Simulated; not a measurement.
Calculated with an electronic-structure code (gas phase, PBE0-D4/def2-TZVP geometries, no zero-point term in ΔE). CBS: MP2 limit from def2 TZ/QZ plus the TZ coupled-cluster correction, frozen cores. Functionals use def2-TZVPP. B3LYP here is the variant with VWN-RPA as its local correlation; programs differ in this. Elements past krypton have def2 core potentials. For Sn outer-core shells are correlated without core-valence functions, which leaves a few kJ/mol of doubt a bond. One conformer a species, not always the lowest.

`C[C](=O)[SnH3]` + `CCC(C)(C)O` → `CCC(C)(C)OC(C)=O` + `[SnH4]`  (substitution at a C–Sn bond)

`C[C](=O)[SnH3]`:

Z-matrix (Å, degrees):
```
C
C 1 1.501
H 1 1.094 2 109.3
H 1 1.094 2 109.4 3 116.5
H 1 1.091 2 110.9 3 -121.7
O 2 1.200 1 122.9 3 121.6
Sn 2 2.224 1 117.8 3 -58.4
H 7 1.710 2 110.2 1 -59.7
H 7 1.702 2 107.8 1 179.9
H 7 1.710 2 110.2 1 59.5
```

`CCC(C)(C)O`:

```xyz
18

C    -0.432    1.401    1.330
C    -0.746   -0.037    0.957
C    -0.028   -0.577   -0.278
C    -0.407    0.196   -1.533
C     1.483   -0.589   -0.091
O    -0.501   -1.918   -0.388
H    -0.992    1.692    2.221
H    -0.705    2.098    0.534
H     0.628    1.544    1.552
H    -0.498   -0.702    1.790
H    -1.820   -0.153    0.782
H    -1.491    0.189   -1.669
H     0.051   -0.262   -2.415
H    -0.067    1.233   -1.490
H     1.969   -1.059   -0.952
H     1.749   -1.157    0.803
H     1.889    0.421    0.001
H    -0.083   -2.320   -1.155
```

`CCC(C)(C)OC(C)=O`:

Z-matrix (Å, degrees):
```
C
C 1 1.518
H 1 1.092 2 111.0
H 1 1.092 2 110.4 3 -119.5
H 1 1.092 2 112.0 3 120.9
C 2 1.528 1 115.6 3 -55.8
H 2 1.095 1 109.6 3 65.7
H 2 1.095 1 110.0 3 -177.5
C 6 1.519 2 109.5 1 179.1
C 6 1.520 2 111.8 1 -56.6
O 6 1.458 2 103.3 1 62.2
H 9 1.092 6 110.3 2 -57.8
H 9 1.089 6 111.3 2 -179.0
H 9 1.092 6 109.3 2 61.0
H 10 1.088 6 111.1 2 -174.0
H 10 1.091 6 111.0 2 65.0
H 10 1.093 6 109.2 2 -54.0
C 11 1.335 6 121.6 2 -179.8
O 18 1.203 11 125.4 6 -0.3
C 18 1.501 11 110.2 6 179.5
H 20 1.087 18 109.5 11 176.9
H 20 1.091 18 110.1 11 55.5
H 20 1.092 18 109.7 11 -62.4
```

`[SnH4]`:

```xyz
5

Sn    0.000    0.000    0.000
H    -1.645   -0.368   -0.247
H     0.314    0.105    1.671
H     0.366    1.490   -0.742
H     0.965   -1.227   -0.683
```

```tsv
level	ΔE (kJ/mol)	difference from CCSD(T)/CBS
PBE0-D4	-67.1	-10.0
B3LYP-D4	-63.4	-6.3
ωB97X-V	-74.1	-17.0
B2PLYP	-62.1	-5.0
B3LYP	-57.7	-0.6
HF/def2-TZVPP	-77.4	-20.3
CCSD/def2-TZVPP	-65.6	-8.5
HF/def2-QZVPP	-76.3	-19.2
SCS-MP2/def2-QZVPP	-58.3	-1.2
HF/CBS(def2)	-76.2	-19.1
CCSD(T)/CBS	-57.1	0
```

Largest T1 diagnostic among the species: 0.015.

From PBE to PBE0 (25 % exact exchange), in def2-TZVPP and without D4, ΔE moves by −8.4 kJ/mol. The D4 term adds −5.8 kJ/mol with B3LYP and −4.0 kJ/mol with PBE0; it sums over pairs of atoms, weighted by their polarisabilities, and B3LYP, whose exchange is more repulsive, gets the larger term.

CCSD(T)/CBS has its own doubt, a few kJ/mol and more with outer-core shells, so smaller differences from it don't rank the levels.

Wall times of runs on species here (5 to 23 atoms): PBE0-D4/def2-TZVPP single point (4 runs), 0.6 to 23 s each on 2 to 5 threads, plus one NVIDIA H100 GPU for 2 of the runs; B3LYP-D4/def2-TZVPP single point (4 runs), 0.8 to 25 s each on 2 to 5 threads, plus one NVIDIA H100 GPU for 2 of the runs; wB97X-V/def2-TZVPP single point (4 runs), 2.5 to 25 s each on 2 to 5 threads, plus one NVIDIA H100 GPU for 2 of the runs; MP2/def2-QZVPP single point (3 runs), 4.3 to 26 s each on 2 to 5 threads, plus one NVIDIA H100 GPU for 2 of the runs; CCSD(T)/def2-TZVPP single point (4 runs), 4.3 s to 2.8 min each on 2 to 5 threads, plus one NVIDIA H100 GPU for 2 of the runs; PBE0-D4/def2-TZVP relaxation (4 runs), 2.6 s to 1.8 min each on 2 to 5 threads, plus one NVIDIA H100 GPU for 2 of the runs. They ran on AMD EPYC 7R13 or Arm Neoverse V1. The hosts and some GPUs were shared, so the times are rough. The program was a development build.
